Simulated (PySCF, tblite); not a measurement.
Isomers of C7H8FOP, one GFN2-xTB conformer each. Single-point energies are computed at PBE0/pcSseg-1 (PySCF, gas phase, no added dispersion term), electronic only.

| SMILES | GFN2-xTB relative energy (kcal/mol) |
| --- | --- |
| C[P@@H](=O)c1ccc(F)cc1 | 0.0 |
| C#CC[P@@]1(=O)CCC=C1F | 50.5 |
| C=Cc1c(OC)c[pH]c1F | 68.7 |

Conformers: `[CH3:1][P@@H:2](=[O:3])[c:4]1[cH:5][cH:6][c:7]([F:8])[cH:9][cH:10]1` with C1–P2–C4–C5 -116°; `[CH:1]#[C:2][CH2:3][P@@:4]1(=[O:5])[CH2:6][CH2:7][CH:8]=[C:9]1[F:10]` with C2–C3–P4–O5 -178°, C3–P4–C6–C7 92°, P4–C6–C7–C8 19°, C6–C7–C8–C9 -14°, C3–P4–C9–C8 -101°; `[CH2:1]=[CH:2][c:3]1[c:4]([O:5][CH3:6])[cH:7][pH:8][c:9]1[F:10]` with C1–C2–C3–C4 180°, C3–C4–O5–C6 179°.

Question: What does PBE0/pcSseg-1 give for the same structures?

Answer: 
```json
{"SMILES": "C[P@@H](=O)c1ccc(F)cc1", "PBE0/pcSseg-1 E (Eh)": "-787.30596", "PBE0/pcSseg-1 (kcal/mol)": "0.0", "GFN2-xTB (kcal/mol)": "0.0", "point group": "C1"}
{"SMILES": "C#CC[P@@]1(=O)CCC=C1F", "PBE0/pcSseg-1 E (Eh)": "-787.21380", "PBE0/pcSseg-1 (kcal/mol)": "57.8", "GFN2-xTB (kcal/mol)": "50.5", "point group": "C1"}
{"SMILES": "C=Cc1c(OC)c[pH]c1F", "PBE0/pcSseg-1 E (Eh)": "-787.21219", "PBE0/pcSseg-1 (kcal/mol)": "58.8", "GFN2-xTB (kcal/mol)": "68.7", "point group": "–"}
```

Both levels put the same isomer lowest; measured from each level's own lowest isomer, the values differ by up to 9.9 kcal/mol (C=Cc1c(OC)c[pH]c1F: 68.7 against 58.8). Neighbours under 2.5 kcal/mol apart (C#CC[P@@]1(=O)CCC=C1F and C=Cc1c(OC)c[pH]c1F) can change places with a better method, another conformer or zero-point energy.

Question: Which frontier levels, dipoles and rotational constants go with these structures?

Answer: 
| SMILES | HOMO (eV, PBE0/pcSseg-1) | LUMO (eV) | dipole (D) | A, B, C (MHz) |
| --- | --- | --- | --- | --- |
| C[P@@H](=O)c1ccc(F)cc1 | -7.66 | -1.03 | 3.51 | 3082, 604.2, 537.5 |
| C#CC[P@@]1(=O)CCC=C1F | -7.68 | -0.45 | 4.70 | 1317, 1111, 996.3 |
| C=Cc1c(OC)c[pH]c1F | -6.26 | -1.38 | 2.75 | 1448, 1049, 613.5 |

Question: What happens when harmonic zero-point energies from GFN2-xTB frequencies are added?

Answer: 
| SMILES | ZPE (kcal/mol) | electronic (kcal/mol) | with ZPE (kcal/mol) |
| --- | --- | --- | --- |
| C[P@@H](=O)c1ccc(F)cc1 | 81.5 | 0.0 | 0.0 |
| C#CC[P@@]1(=O)CCC=C1F | 81.2 | 57.8 | 57.5 |
| C=Cc1c(OC)c[pH]c1F | 80.6 | 58.8 | 57.9 |

The zero-point energies span 0.9 kcal/mol. The order is unchanged.

Time and hardware: 3 of the runs behind this (PBE0/pcSseg-1 NMR shielding; inputs of 18 atoms) took 61 s to 2 min of wall time each, on one thread (processor not recorded).
